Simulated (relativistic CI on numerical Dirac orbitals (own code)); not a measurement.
## Line list: Electric-dipole lines, No³⁴⁺

Computed by Dirac-Coulomb-Breit CI, orbitals from a KLI potential per configuration, model QED (radiative potential, 1s self-energy scaled to tabulated hydrogen-like ionisation energies), unscaled Slater integrals (own radial code, finite nucleus).

Configurations in the expansion (outside the closed core [Kr] 4d10): 4f14.5s2.5p6, 4f14.5s2.5p5.5d, 4f14.5s2.5p5.5f, 4f14.5s.5p6.5d, 4f14.5s2.5p5.5g, 4f14.5s.5p6.5f, 4f14.5s2.5p5.6s, 4f14.5s.5p6.5g, 4f14.5s2.5p5.6p, 4f13.5s2.5p6.5d, 4f14.5s2.5p5.6d, 4f14.5s.5p6.6s, 4f14.5s.5p6.6p, 4f14.5s2.5p5.6f, 4f14.5p6.5d.5f, 4f14.5s2.5p5.7s, 4f14.5p6.5d2, 4f14.5p5.5d3, 4f14.5p5.5d2.5f, 4f14.5p5.5d2.5g, 4f14.5p5.5d2.6s, 4f14.5p6.5f2, 4f14.5p5.5d.5f2, 4f14.5p5.5f3, 4f14.5p5.5f2.5g, 4f14.5p5.5f2.6s, 4f14.5p6.5g2, 4f14.5p5.5d.5g2, 4f14.5p5.5f.5g2, 4f14.5p5.5g3, 4f14.5p5.5g2.6s. Double excitations out of closed p, d and f shells are left out; levels of such configurations are missing from the list, as are those of other unlisted configurations, and high levels can miss mixing partners. These lack a partner that the ground configuration has and come out too high: 4f14.5s2.5p5.6p, 4f13.5s2.5p6.5d, 4f14.5s2.5p5.6d, 4f14.5s2.5p5.6f, 4f14.5s2.5p5.7s.

```tsv
λ vac (Å)	Lower	Upper	A (s⁻¹)	E lower (eV)	E upper (eV)
44.005	4f14.5s2.5p6 1S_0 [1]	4f14.5s2.5p5.5d 1P°_1 [11]	4.28e+12	0.000	281.748
52.274	4f14.5s2.5p5.5d 3P°_1 [3]	4f14.5s.5p6.5d 3D_1 [22]	1.53e+12	132.350	369.532
52.415	4f14.5s2.5p5.5d 3F°_3 [4]	4f14.5s.5p6.5d 3D_2 [23]	1.68e+12	134.176	370.717
52.631	4f14.5s2.5p5.5d 3F°_4 [6]	4f14.5s.5p6.5d 3D_3 [26]	1.54e+12	154.613	390.187
52.644	4f14.5s2.5p5.5f 3G_5 [18]	4f14.5s.5p6.5f 3F°_4 [60]	1.36e+12	333.492	569.008
52.705	4f14.5s2.5p5.5f 3G_4 [16]	4f14.5s.5p6.5f 3F°_3 [59]	1.52e+12	329.618	564.862
62.961	4f14.5s2.5p5.5d 3F°_2 [10]	4f14.5s2.5p5.5f 3G_3 [30]	1.15e+12	267.715	464.638
63.161	4f14.5s2.5p5.5d 3D°_2 [5]	4f14.5s2.5p5.5f 3F_3 [17]	8.95e+11	135.187	331.487
63.438	4f14.5s2.5p5.5d 3F°_3 [4]	4f14.5s2.5p5.5f 3G_4 [16]	1.14e+12	134.176	329.618
65.956	4f14.5s2.5p5.5d 1P°_1 [11]	4f14.5s2.5p5.5f 3F_2 [31]	9.82e+11	281.748	469.728
68.892	4f14.5s2.5p5.5d 3P°_2 [12]	4f14.5s2.5p5.5f 3D_3 [32]	1.07e+12	291.723	471.692
69.312	4f14.5s2.5p5.5d 3F°_4 [6]	4f14.5s2.5p5.5f 3G_5 [18]	9.65e+11	154.613	333.492
69.334	4f14.5s.5p6.5d 3D_3 [26]	4f14.5s.5p6.5f 3F°_4 [60]	9.87e+11	390.187	569.008
69.446	4f14.5s2.5p5.5d 1D°_2 [7]	4f14.5s2.5p5.5f 1F_3 [19]	7.47e+11	156.585	335.118
69.503	4f14.5s2.5p5.5d 3F°_3 [13]	4f14.5s2.5p5.5f 3G_4 [33]	9.63e+11	293.384	471.771
69.677	4f14.5s2.5p5.5d 3D°_3 [8]	4f14.5s2.5p5.5f 3F_4 [20]	8.84e+11	160.605	338.547
71.051	4f14.5s2.5p6 1S_0 [1]	4f14.5s2.5p5.5d 1P°_1 [9]	1.42e+12	0.000	174.501
74.667	4f14.5s2.5p5.5f 3G_4 [16]	4f14.5s2.5p5.5g 3H°_5 [41]	7.68e+11	329.618	495.668
76.818	4f14.5s2.5p5.5f 3G_5 [18]	4f14.5s2.5p5.5g 3H°_6 [40]	7.37e+11	333.492	494.893
76.984	4f14.5s2.5p5.5f 3F_4 [20]	4f14.5s2.5p5.5g 3G°_5 [44]	7.06e+11	338.547	499.598
```

Terms are leading LS components. Brackets give the number of a level in order of energy, since labels repeat. The list gives strong lines, with weight on those to low levels, without lines whose two gauges differ by over a factor of 2.5, among the lowest 400 of 5926 levels, so that lines to higher ones, which can be the strongest, are missing. Levels whose partners in the same complex of configurations lie outside the list can be far off, and so can their lines. Rates are taken at the computed energies, electric ones in the length gauge.

At this charge energies of transitions that change n are usually good to better than 1 %, and those within a shell (Δn = 0) to a few per cent.

LS names give the leading component of a level, which can be under half, so a name can repeat, a term be missing and a line seem to break the LS rules.

Timing: the run behind this took 5.2 s on one thread of Intel Xeon 6975P-C (Granite Rapids). The host was shared, so the time is rough.
